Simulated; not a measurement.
Computed with an electronic-structure code on PBE0-D4/def2-TZVP structures; ΔE is electronic, products minus reactants. CBS: MP2 limit from def2 TZ/QZ plus the TZ coupled-cluster correction, frozen cores. Functionals use def2-TZVPP. For Ga outer-core shells are correlated without core-valence functions, which leaves a few kJ/mol of doubt a bond. Scalar relativity is left out up to krypton. Each species was taken in one conformer, which may not be the lowest.

Consider the ligand exchange at a Ga–O bond: `CC[O][Ga]([F])[Cl]` + `O=C/C=C\O` → `[F][Ga-]1([Cl])[O]C=CC=[O+]1` + ethanol.

`CC[O][Ga]([F])[Cl]`:

Z-matrix (Å, degrees):
```
C
C 1 1.511
H 1 1.095 2 110.9
H 1 1.092 2 110.6 3 -120.8
H 1 1.093 2 110.6 3 119.2
O 2 1.420 1 112.4 3 64.9
H 2 1.097 1 110.1 3 -59.1
H 2 1.094 1 110.3 3 -177.3
Ga 6 1.758 2 121.9 1 -68.0
F 9 1.745 6 119.4 2 -6.2
Cl 9 2.105 6 122.1 2 175.1
```

`O=C/C=C\O`:

Cartesian coordinates in Å:
```
O -0.737 1.150 -1.110
C -0.191 1.230 -0.006
C 0.334 0.100 0.692
C 0.231 -1.128 0.115
O -0.325 -1.333 -1.049
H -0.100 2.219 0.473
H 0.804 0.215 1.658
H 0.609 -2.030 0.591
H -0.624 -0.422 -1.364
```

`[F][Ga-]1([Cl])[O]C=CC=[O+]1`:

Cartesian coordinates in Å:
```
F 1.444 -0.642 -2.531
Ga 0.477 0.490 -1.618
Cl -0.068 2.358 -2.472
O -1.048 -0.449 -0.975
C -1.214 -0.740 0.248
C -0.368 -0.429 1.304
C 0.823 0.269 1.154
O 1.314 0.721 0.076
H -2.131 -1.294 0.468
H -0.651 -0.749 2.297
H 1.421 0.466 2.049
```

`CCO`:

Cartesian coordinates in Å:
```
C -0.798 -0.333 -0.293
C 0.400 0.072 0.538
O 1.548 0.331 -0.244
H -1.651 -0.573 0.348
H -0.565 -1.209 -0.902
H -1.105 0.476 -0.962
H 0.684 -0.738 1.214
H 0.150 0.941 1.164
H 1.338 1.034 -0.863
```

```
  level  ΔE (kJ/mol)
 B2PLYP       -110.4
LC-ωPBE       -112.1
```

(1) What does CCSD(T)/CBS give? (Best estimate.)

Largest T1 diagnostic among the species: 0.018.

Results:

(1) The calculation gave: -114.3 kJ/mol. The listed levels differ from it by 3.9, 2.2 kJ/mol.

Leaving LDA and LC-ωPBE aside and taking each functional with its dispersion term where it has one, the values, not all of them listed here, spread over 35.3 kJ/mol, from BHLYP-D4 to PBE-D4. LDA lies −4.1 kJ/mol from PBE without D4. The D4 term adds −7.1 kJ/mol with B3LYP and −3.9 kJ/mol with PBE0; it sums over pairs of atoms, weighted by their polarisabilities, and B3LYP, whose exchange is more repulsive, gets the larger term. From BLYP to BHLYP (50 % exact exchange), in def2-TZVPP and without D4, ΔE moves by −35.0 kJ/mol.

B3LYP here is the variant with VWN-RPA as its local correlation; programs differ in this.

CCSD(T)/CBS has its own doubt, a few kJ/mol and more with outer-core shells, so smaller differences from it don't rank the levels.

Wall-clock times of runs on species here (9 to 11 atoms): BHLYP-D4/def2-TZVPP single point (4 runs), 2.1 to 11 s each on 2 threads, plus one NVIDIA H100 GPU for 2 of the runs; PBE-D4/def2-TZVPP single point (4 runs), 2.1 to 15 s each on 2 threads, plus one NVIDIA H100 GPU for 2 of the runs; CCSD(T)/def2-TZVPP single point (4 runs), 6.5 to 42 s each on 2 threads, plus one NVIDIA H100 GPU for 2 of the runs; PBE0-D4/def2-TZVP vibrational analysis (4 runs), 63 s to 4.3 min each on 2 threads, plus one NVIDIA H100 GPU for 2 of the runs. The processor was AMD EPYC 7R13 (where recorded). Some hosts and some GPUs were shared, so the times are rough. The program was a development build.
